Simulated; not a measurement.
Relaxed structures of C$_{2}$H$_{5}$BN (charge -1), singlet (PBE0-D4/def2-TZVPD; forces vanish, vibrations not checked; lower isomers may exist, and structures with a doubtful reference or unclear bonds are left out; Å). Basis: def2-TZVPPD; cores frozen in the correlated methods.

(1) Rank them by CCSD(T) energy, lowest first, and give each one's height above the lowest. Links in brackets join atoms within 1.22 times the sum of their covalent radii (1.1 for two metals). (To be estimated.)
A.
C₂H₅BN ([CH2][CH][B][NH2]), total charge -1
```
9
angstrom
B 0.8603 0.7159 -0.3536
N 0.0290 1.1822 -1.3924
C 0.4782 -0.5924 0.3402
C -0.3227 -0.8381 1.4076
H 0.1996 2.0319 -1.8940
H -0.8444 0.7245 -1.6636
H 0.9949 -1.4690 -0.0727
H -0.4362 -1.8316 1.8356
H -0.8302 -0.0323 1.9331
```
B.
C₂H₅BN ([CH2][BH][N][CH2]), total charge -1
```
9
angstrom
B 0.6198 -0.6958 0.2259
N 0.8939 0.5378 -0.5649
C -0.0031 1.1250 -1.2207
C -0.3808 -0.7540 1.2797
H 0.2021 2.0717 -1.7476
H -1.0394 0.7457 -1.3003
H 1.3504 -1.6326 -0.0592
H -0.5370 -1.6342 1.9049
H -0.9750 0.1111 1.5847
```
C.
C₂H₅BN ([BH2][NH][C][CH2]), total charge -1
```
9
angstrom
B -0.1162 1.1761 -1.1741
N 0.8178 0.5787 -0.3399
C 0.7811 -0.6359 0.4261
C -0.3012 -0.7435 1.2146
H 0.2204 2.1569 -1.8046
H -1.2113 0.7016 -1.3257
H 1.7538 0.9552 -0.3822
H -0.4797 -1.6429 1.8018
H -1.0572 0.0552 1.3113
```
D.
C₂H₅BN ([BH2][N][CH][CH2]), total charge -1
```
9
angstrom
B -0.0329 1.1621 -1.3082
N 0.7664 0.4609 -0.4591
C 0.5228 -0.6286 0.2773
C -0.3105 -0.7824 1.3387
H 0.3485 2.2142 -1.8061
H -1.1530 0.7723 -1.6397
H 1.1333 -1.5125 0.0290
H -0.3412 -1.7222 1.8813
H -0.9334 0.0362 1.6867
```

T1 diagnostic: at most 0.021. The restricted Hartree–Fock reference is unstable towards an unrestricted one at one or more of these structures.

Answers

(1) By the calculation: D (0.0 kJ/mol), B (32.6 kJ/mol), C (120.0 kJ/mol), A (141.6 kJ/mol). Heights count from the lowest.

For scale, one of the runs: CCSD(T)/def2-TZVPPD, 233 basis functions, launched by `dft run in.yaml --threads 2 --pin off --events-out ev --progress --plain --max-ram 4352MiB`. The run took 5.2 min on 2 CPU threads of an Intel Xeon Platinum 8488C (shared host), with 1.9 GiB of host memory at its peak.
